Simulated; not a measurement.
Relaxation of a periodic cell of 31 atoms, Mo9H3Se18N (surface 2H-MoSe2 monolayer, adsorbate NH3), to a largest force component of 0.03 eV/Å in at most 60 steps.

Theory: DFT PBEsol, scalar-relativistic, plane waves, PAW. Settings: cutoff 420 eV, k mesh 1x1x1, fermi-dirac smearing 0.05 eV, no spin polarisation.

```xyz
31
Lattice="9.9600 0.0000 0.0000 -4.9800 8.6256 0.0000 0.0000 0.0000 16.1500" Properties=species:S:1:pos:R:3
Mo 0.000 0.000 2.575
Se 1.660 0.958 4.150
Se 1.660 0.958 1.000
Mo -1.660 2.875 2.575
Se 0.000 3.834 4.150
Se 0.000 3.834 1.000
Mo -3.320 5.750 2.575
Se -1.660 6.709 4.150
Se -1.660 6.709 1.000
Mo 3.320 0.000 2.575
Se 4.980 0.958 4.150
Se 4.980 0.958 1.000
Mo 1.660 2.875 2.575
Se 3.320 3.834 4.150
Se 3.320 3.834 1.000
Mo 0.000 5.750 2.575
Se 1.660 6.709 4.150
Se 1.660 6.709 1.000
Mo 6.640 0.000 2.575
Se 8.300 0.958 4.150
Se 8.300 0.958 1.000
Mo 4.980 2.875 2.575
Se 6.640 3.834 4.150
Se 6.640 3.834 1.000
Mo 3.320 5.750 2.575
Se 4.980 6.709 4.150
Se 4.980 6.709 1.000
N 4.154 2.392 5.190
H 4.308 1.465 5.570
H 4.876 2.989 5.570
H 3.278 2.723 5.570
```

Task: Where does it end, and by what steps?

Result: It converged. The force dipped under the threshold on the way, but the program's further checks kept it going. Limits of this set-up: coarse k mesh, slab without dipole correction, no dispersion correction for a molecule that may bind weakly. After 20 steps the energy has fallen by 7.765 eV; H29 moved furthest, 1.97 Å. Parted: Se11–N28 (1.95 → 3.50 Å), Se11–H29 (1.65 → 3.72 Å), Se14–N28 (1.96 → 3.49 Å).

```csv
step,energy less start (eV),largest force component (eV/Å),accepted
0,0.0000,7.991,yes
1,-3.9749,4.773,yes
2,-5.5273,2.401,yes
3,-6.3288,1.044,yes
4,-6.8813,0.723,yes
5,-7.2333,0.581,yes
6,-7.4684,0.430,yes
7,-7.6139,0.621,yes
8,-7.7022,0.304,yes
9,-7.7445,0.065,yes
10,-7.7589,0.040,yes
11,-7.7603,0.009,yes
12,-7.7615,0.013,yes
13,-7.7620,0.017,yes
14,-7.7626,0.058,yes
15,-7.7632,0.108,yes
16,-7.7639,0.104,yes
17,-7.7644,0.077,yes
18,-7.7647,0.057,yes
19,-7.7649,0.040,yes
20,-7.7651,0.018,yes
```

```xyz
31
Lattice="9.9600 0.0000 0.0000 -4.9800 8.6256 0.0000 0.0000 0.0000 16.1500" Properties=species:S:1:pos:R:3
Mo 0.103 0.058 2.316
Se 1.757 1.013 3.960
Se 1.767 1.019 0.692
Mo -1.558 2.934 2.325
Se 0.102 3.892 3.960
Se 0.104 3.890 0.693
Mo -3.217 5.808 2.325
Se -1.558 6.766 3.960
Se -1.558 6.769 0.693
Mo 3.423 0.060 2.330
Se 5.090 1.012 3.959
Se 5.078 1.019 0.691
Mo 1.764 2.932 2.330
Se 3.422 3.900 3.959
Se 3.422 3.887 0.691
Mo 0.102 5.808 2.325
Se 1.765 6.768 3.952
Se 1.759 6.765 0.685
Mo 6.742 0.058 2.315
Se 8.402 1.014 3.953
Se 8.403 1.020 0.685
Mo 5.081 2.932 2.330
Se 6.743 3.892 3.960
Se 6.740 3.890 0.693
Mo 3.422 5.809 2.315
Se 5.080 6.768 3.953
Se 5.086 6.765 0.685
N 3.444 1.989 6.884
H 3.463 1.056 7.304
H 4.290 2.471 7.201
H 2.651 2.484 7.301
```

Whether the end is a true minimum wasn't checked by a vibrational analysis.

The run took 69 s on 4 threads of Intel(R) Xeon(R) 6975P-C (Granite Rapids), with other jobs on the host, peak memory 1.5 GiB.
